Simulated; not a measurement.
All-electron atom: the thorium ion Th26+ in [Kr] 4d10 4f14 5s2 5p2.

Calculated with a radial shooting solver on a logarithmic mesh with Libxc functionals: Dirac Kohn-Sham, exchange-only PBE, spin-unpolarised, spherical densities, finite nucleus; open shells fill j = l - 1/2 first; Fermi nuclear charge, rms radius 5.7848 fm.

Energy parts (hartree):
part                   energy
total             -26241.6477
kinetic            31792.1731
electron-nucleus  -65800.0247
Hartree             8195.8498
exchange            -429.6460

Orbitals (lengths in bohr, moments of r in powers of bohr):
orbital  occ.  eigenvalue (hartree)      <r>      <r^2>
1s1/2       2             -4055.213  0.01411  0.0002787
2s1/2       2             -771.3378  0.05846   0.004118
2p1/2       2             -744.9048  0.04744   0.002847
2p3/2       4             -618.6753  0.05739   0.004014
3s1/2       2             -211.1622   0.1520    0.02658
3p1/2       2             -199.0144   0.1428    0.02391
3p3/2       4             -170.0334   0.1607    0.03003
3d3/2       4             -150.4242   0.1387    0.02258
3d5/2       6             -144.4621   0.1440    0.02421
4s1/2       2             -70.39376   0.3297     0.1228
4p1/2       2             -64.91458   0.3279     0.1224
4p3/2       4             -57.32816   0.3627     0.1493
4d3/2       4             -48.48288   0.3590     0.1482
4d5/2       6             -47.05969   0.3692     0.1566
4f5/2       6             -35.45098   0.3559     0.1473
4f7/2       8             -35.07723   0.3607     0.1512
5s1/2       2             -31.72852   0.6488     0.4688
5p1/2       2             -29.45444   0.6649     0.4940
5p3/2       0             -27.21766   0.7183     0.5758

The highest occupied level is 5p1/2 at -801.50 eV. Summed over all electrons, <r^2> = 7.126 bohr^2, which gives a Langevin (diamagnetic) susceptibility term of -5.64 x 10^-6 cm^3/mol. The density falls to 0.001 e/bohr^3 at r = 1.46 bohr.

Time and hardware: the calculation behind this took 0.12 s of wall time on one thread (processor not recorded).
